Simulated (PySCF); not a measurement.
A geometry optimisation on `NC(=O)C1[SiH2]C[SiH2]1`.

Computed with PBE0-D3(BJ)/def2-SVP geometry optimisation, gas phase (PySCF 2.14.0). Start geometry: GFN2-xTB. The command runs a driver script over a list of jobs; the input below is this job's line of settings and its coordinates in Å.

Command:
```bash
OMP_NUM_THREADS=1 python probes_run.py task.json out
```

Input:
```
{"job": {"xc": "PBE0", "basis": "def2-SVP", "d3": "d3bj", "grid": 1, "shake": 0.01, "kind": "geom"}, "charge": 0, "multiplicity": 1}
N      2.705280    -0.371450     0.245860
C      1.420230    -0.420100    -0.271730
O      1.216270    -0.796530    -1.422830
C      0.356610    -0.003160     0.612730
Si    -1.200320    -1.167780     0.319280
C     -2.061870     0.293490    -0.587810
Si    -0.606880     1.480460    -0.191810
H      2.884180     0.000860     1.162090
H      3.461530    -0.581830    -0.328990
H      0.658870     0.137520     1.650630
H     -0.934580    -2.363440    -0.438360
H     -1.813950    -1.497770     1.623790
H     -3.060990     0.588550    -0.212740
H     -2.194530     0.108680    -1.642520
H      0.068210     2.070280    -1.329950
H     -0.917110     2.519840     0.823080
```

Output:
```
step   0  E = -827.83535404  max force = 0.046352
step   1  E = -827.84434080  max force = 0.009761
step   2  E = -827.84488840  max force = 0.005639
step   3  E = -827.84479195  max force = 0.006179
step   4  E = -827.84523669  max force = 0.001536
step   5  E = -827.84536400  max force = 0.000895
step   6  E = -827.84555575  max force = 0.001654
step   7  E = -827.84580279  max force = 0.001693
step   8  E = -827.84610406  max force = 0.001686
step   9  E = -827.84633722  max force = 0.001360
step  10  E = -827.84640129  max force = 0.001301
step  11  E = -827.84645939  max force = 0.000646
step  12  E = -827.84647745  max force = 0.000817
step  13  E = -827.84649170  max force = 0.000598
step  14  E = -827.84649466  max force = 0.000234
optimisation converged
```

Energies in Eh; «max force» is the largest Cartesian gradient component in Eh/bohr.

Question: At which steps does the energy rise by more than 1e-5 Eh?

Answer: At step 3 (+0.10 mEh).

Question: How much energy does the optimisation release, in kcal/mol?

Answer: E(step 0) − E(last step) = 0.011141 Eh, which is 7.0 kcal/mol.

Summary of the converged run: final energy -827.84649 Eh after 14 steps; dipole 2.98 D.

Question: Where do the atoms end?

Answer: 0.320 Å rms from the input after alignment:
```
atom  x, y, z in Å
N1     2.6711   -0.5271    0.1855
C2     1.4091   -0.3716   -0.2860
O3     1.1304   -0.5667   -1.4629
C4     0.3623    0.0545    0.6918
Si5   -1.2164   -1.0140    0.4077
C6    -1.9323    0.2583   -0.7991
Si7   -0.6684    1.4805   -0.0960
H8     2.9096   -0.3748    1.1530
H9     3.3891   -0.8177   -0.4649
H10    0.7098    0.1880    1.7252
H11   -0.9597   -2.3964   -0.0901
H12   -2.0071   -1.0779    1.6765
H13   -3.0013    0.5040   -0.7485
H14   -1.6509   -0.0120   -1.8292
H15    0.0856    2.3468   -1.0482
H16   -1.2586    2.3256    0.9887
```

The run took 88 s wall on one thread, AMD EPYC 9R45 (x86_64), shared host, and the process peaked at 0.63 GiB of memory.
Labels such as C1 count atoms from 1, the log's own numbers from 0.
